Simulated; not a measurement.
Reactions of `C[CH2][Zn][SH]`.

Isolated molecules relaxed with PBE0-D4/def2-TZVP; ΔE leaves out vibrations. CCSD(T)/CBS adds triple-zeta CCSD(T) − MP2 to the extrapolated MP2 energy (def2 sets, frozen cores). This one scheme is used for every species, atoms too. No spin–orbit coupling; open shells (•) take unrestricted orbitals. Spin–orbit coupling would lower the free atoms: a little for C, S. For Ge outer-core shells are correlated without core-valence functions, so the limit isn't a true one: a few kJ/mol of doubt a bond, and 10 to 20 or more in all where bonds break to atoms. Scalar relativity is left out up to krypton. Each species was taken in one conformer, which may not be the lowest.

```json
{"reaction": "`C[CH2][Zn][SH]` → 2 C• + 6 H• + S• + Zn (atom)", "CCSD(T)/CBS(def2) (kJ/mol)": "3311"}
{"reaction": "`C[CH2][Zn][SH]` + `C=C=CO` → `[OH][Zn][SH]` + `C=C=CCC`", "CCSD(T)/CBS(def2) (kJ/mol)": "?"}
{"reaction": "`C[CH2][Zn][SH]` + CH₃SH → `C[S][Zn][SH]` + ethane", "CCSD(T)/CBS(def2) (kJ/mol)": "-113"}
{"reaction": "`C[CH2][Zn][SH]` + `CCSCN` → `[NH2][Zn][SH]` + `CCCSCC`", "CCSD(T)/CBS(def2) (kJ/mol)": "?"}
{"reaction": "`C[CH2][Zn][SH]` + `B[CH2][GeH2][SiH3]` → `[BH2][Zn][CH2]C` + `[SiH3][GeH2][CH2]S`", "CCSD(T)/CBS(def2) (kJ/mol)": "213"}
{"reaction": "`C[CH2][Zn][SH]` + `F[SiH](F)[GeH3]` → `C[CH2][Zn][F]` + `F[SiH](S)[GeH3]`", "CCSD(T)/CBS(def2) (kJ/mol)": "90"}
{"reaction": "`C[CH2][Zn][SH]` + H–F → `C[CH2][Zn][F]` + H₂S", "CCSD(T)/CBS(def2) (kJ/mol)": "14"}
{"reaction": "`C[CH2][Zn][SH]` + `C[O][AlH][NH2]` → `C[CH2][Zn][NH2]` + `C[O][AlH][SH]`", "CCSD(T)/CBS(def2) (kJ/mol)": "59"}
{"reaction": "`C[CH2][Zn][SH]` + NH₃ → `[NH2][Zn][SH]` + ethane", "CCSD(T)/CBS(def2) (kJ/mol)": "-42"}
{"reaction": "`C[CH2][Zn][SH]` + H₂S → `[SH][Zn][SH]` + ethane", "CCSD(T)/CBS(def2) (kJ/mol)": "?"}
```

Task: Fill in the missing values. (Estimate.)

Result: the program gave: `C[CH2][Zn][SH]` + `C=C=CO` → `[OH][Zn][SH]` + `C=C=CCC`: -118.0 kJ/mol; `C[CH2][Zn][SH]` + `CCSCN` → `[NH2][Zn][SH]` + `CCCSCC`: -77.3 kJ/mol; `C[CH2][Zn][SH]` + H₂S → `[SH][Zn][SH]` + ethane: -125.1 kJ/mol.

Largest T1 diagnostic: 0.017, for Zn (atom).

Wall-clock times of runs on species here (2 to 18 atoms): PBE0-D4/def2-TZVP relaxation (23 runs), 0.6 to 83 s each on 2 to 4 threads, plus one NVIDIA H100 GPU for one of the runs; PBE0-D4/def2-TZVP vibrational analysis (17 runs), 1.2 s to 7.7 min each on 2 to 4 threads. They ran on various AMD EPYC, Arm Neoverse and Intel Xeon processors (where recorded). Some hosts and some GPUs were shared with other jobs. The program was a development build.
